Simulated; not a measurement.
A set of 12 reactions (isomerisation), with CCSD(T)/CBS values in kJ/mol:

```csv
reaction,ΔE
`C=C(O)[SiH2]O` → `CC(=O)O[SiH3]`,-61.9
`C/C([SiH3])=C\N` → `CCC(=N)[SiH3]`,21.3
`B[SiH](C)CC` → `BC[SiH2]CC`,-49.7
`NC=C=CF` → `FC1C=NC1`,-21.8
`B[SiH](C)CC` → `B[Si](C)(C)C`,-51.0
`C=COBC` → `BC1(O)CC1`,193.5
`CCC=C(C)C` → `C=CCC(C)C`,12.4
`CO[SiH](C)[GeH3]` → `C[O][GeH]([CH3])[SiH3]`,74.5
`C=C1CC1=N` → `C/C=C\C#N`,-211.9
`B[SiH](C)CC` → `CB(C)C[SiH3]`,-116.4
`C=C1[SiH2]N1C` → `C=C=C(N)[SiH3]`,4.3
`CCC=C(C)C` → `C/C=C\CCC`,10.8
```

Program: an electronic-structure code. Geometries: PBE0-D4/def2-TZVP. ΔE: electronic, gas phase. CCSD(T)/CBS adds triple-zeta CCSD(T) − MP2 to the extrapolated MP2 energy (def2 sets, frozen cores). This one scheme is used for every species. Double bonds are as drawn, so ΔE can hold a change between cis and trans. Functionals use def2-TZVPP. B3LYP here is the variant with VWN-RPA as its local correlation; programs differ in this. For Ge outer-core shells are correlated without core-valence functions, which leaves a few kJ/mol of doubt a bond. Scalar relativity is left out up to krypton. Each species was taken in one conformer, which may not be the lowest.

Problem. Give the mean, mean absolute and largest difference (level minus CCSD(T)/CBS, kJ/mol) for: PBE-D4, r2SCAN-D4, B3LYP-D4, ωB97X-V, B2PLYP, PBE, PBE0, MP2/def2-TZVPP, CCSD/def2-TZVPP, CCSD(T)/def2-TZVPP, HF/def2-QZVPP, HF/CBS(def2), MP2/CBS(def2), CCSD/CBS(def2). (Best estimate.)

Solution. Computed: 
| level | mean | mean absolute | largest |
| --- | --- | --- | --- |
| PBE-D4 | 4.6 | 10.2 | 37.5 |
| r2SCAN-D4 | 3.2 | 9.2 | 24.1 |
| B3LYP-D4 | 4.4 | 7.4 | 28.6 |
| ωB97X-V | -0.7 | 5.7 | -19.0 |
| B2PLYP | 1.7 | 4.8 | 16.9 |
| PBE | 5.2 | 10.7 | 37.3 |
| PBE0 | 3.7 | 9.0 | 30.9 |
| MP2/def2-TZVPP | -3.3 | 6.2 | -15.1 |
| CCSD/def2-TZVPP | -1.8 | 3.4 | -8.3 |
| CCSD(T)/def2-TZVPP | -2.2 | 2.5 | -8.1 |
| HF/def2-QZVPP | -0.2 | 11.0 | 45.0 |
| HF/CBS(def2) | -0.2 | 11.0 | 45.1 |
| MP2/CBS(def2) | -1.1 | 5.4 | -14.8 |
| CCSD/CBS(def2) | 0.4 | 1.4 | 5.9 |

The largest T1 diagnostic in the set is 0.014, for `CC(=O)O[SiH3]` (customary mark 0.02).

CCSD(T)/CBS is a level of theory with its own doubt, and the functionals carry their triple-zeta basis error, so these figures describe this set and don't rank the functionals.

Wall-clock times of runs on species here (9 to 18 atoms): PBE-D4/def2-TZVPP single point (21 runs), 0.95 to 8 s each on 2 to 8 threads, plus one NVIDIA H100 GPU for 3 of the runs; r2SCAN-D4/def2-TZVPP single point (21 runs), 1.5 to 18 s each on 2 to 8 threads, plus one NVIDIA H100 GPU for 3 of the runs; MP2/def2-QZVPP single point (20 runs), 5.5 to 56 s each on 2 to 8 threads, plus one NVIDIA H100 GPU for 4 of the runs; PBE0-D4/def2-TZVP vibrational analysis (13 runs), 60 s to 4.9 min each on 2 to 8 threads, plus one NVIDIA H100 GPU for one of the runs. They ran on various AMD EPYC and Arm Neoverse processors (where recorded). Some hosts and some GPUs were shared, so the times are rough. The program was a development build.
